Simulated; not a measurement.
Species: Pu I. Configuration: [Rn] 5f6 7s2.

All-electron calculation, Dirac Kohn-Sham, PBE, spin-unpolarised, spherical densities, finite nucleus; open shells are shared between the two j in proportion to 2j + 1; Fermi nuclear charge, rms radius 5.8948 fm. Program: a radial shooting solver on a logarithmic mesh with Libxc functionals.

Energy parts (hartree):
| part | energy |
|---|---|
| total | -29669.6549 |
| kinetic | 36705.8078 |
| electron-nucleus | -76918.9441 |
| Hartree | 11041.6069 |
| exchange-correlation | -498.1255 |

Orbitals (lengths in bohr, moments of r in powers of bohr; r(90%) holds 90 % of the orbital's charge):
| orbital | occ. | eigenvalue (hartree) | r(90%) | <r^4> | <r^2> | small-component weight |
|---|---|---|---|---|---|---|
| 1s1/2 | 2 | -4478.602 | 0.0246 | 1.750e-07 | 0.0002466 | 1.34e-01 |
| 2s1/2 | 2 | -843.3149 | 0.0867 | 0.00002348 | 0.003618 | 3.17e-02 |
| 2p1/2 | 2 | -814.7712 | 0.0749 | 0.00001330 | 0.002477 | 3.19e-02 |
| 2p3/2 | 4 | -658.1894 | 0.0888 | 0.00002605 | 0.003639 | 2.67e-02 |
| 3s1/2 | 2 | -214.3129 | 0.211 | 0.0008337 | 0.02341 | 1.09e-02 |
| 3p1/2 | 2 | -201.0933 | 0.202 | 0.0007027 | 0.02096 | 1.09e-02 |
| 3p3/2 | 4 | -164.8122 | 0.229 | 0.001146 | 0.02705 | 9.36e-03 |
| 3d3/2 | 4 | -143.6644 | 0.204 | 0.0007212 | 0.02024 | 9.26e-03 |
| 3d5/2 | 6 | -136.3893 | 0.211 | 0.0008285 | 0.02186 | 8.88e-03 |
| 4s1/2 | 2 | -55.23778 | 0.443 | 0.01673 | 0.1081 | 3.99e-03 |
| 4p1/2 | 2 | -49.19602 | 0.445 | 0.01691 | 0.1074 | 3.90e-03 |
| 4p3/2 | 4 | -39.63480 | 0.497 | 0.02630 | 0.1344 | 3.31e-03 |
| 4d3/2 | 4 | -29.96352 | 0.503 | 0.02725 | 0.1330 | 3.10e-03 |
| 4d5/2 | 6 | -28.21634 | 0.518 | 0.03075 | 0.1415 | 2.96e-03 |
| 4f5/2 | 6 | -15.49333 | 0.523 | 0.03158 | 0.1335 | 2.62e-03 |
| 4f7/2 | 8 | -15.02951 | 0.530 | 0.03348 | 0.1376 | 2.56e-03 |
| 5s1/2 | 2 | -12.31406 | 0.904 | 0.2945 | 0.4585 | 1.31e-03 |
| 5p1/2 | 2 | -9.92276 | 0.945 | 0.3500 | 0.4954 | 1.21e-03 |
| 5p3/2 | 4 | -7.60232 | 1.06 | 0.5503 | 0.6206 | 1.01e-03 |
| 5d3/2 | 4 | -4.08432 | 1.20 | 0.9176 | 0.7791 | 8.08e-04 |
| 5d5/2 | 6 | -3.73913 | 1.25 | 1.052 | 0.8331 | 7.63e-04 |
| 5f5/2 | 2.57143 | -0.09155 | 2.34 | 19.92 | 2.583 | 3.34e-04 |
| 5f7/2 | 3.42857 | -0.05440 | 2.50 | 30.10 | 2.948 | 3.13e-04 |
| 6s1/2 | 2 | -1.78816 | 2.02 | 7.367 | 2.258 | 3.13e-04 |
| 6p1/2 | 2 | -1.09942 | 2.30 | 12.35 | 2.863 | 2.47e-04 |
| 6p3/2 | 4 | -0.73714 | 2.70 | 23.37 | 3.895 | 1.82e-04 |
| 7s1/2 | 2 | -0.14203 | 6.10 | 595.6 | 19.38 | 3.32e-05 |

The highest occupied level is 5f7/2 at -1.480 eV. For comparison, the ionisation energy in NIST's Atomic Spectra Database is 6.026 eV (measured). In exact Kohn-Sham theory the highest level is minus the ionisation energy, but local and semilocal functionals leave it too shallow, through self-interaction and a potential that decays too fast; potentials with the right tail come closer.

Beside tabulated values, note that spin-unpolarised runs miss the spin-polarisation part of the exchange energy of open shells.

The run behind this took 0.2 s on one thread (processor not recorded).
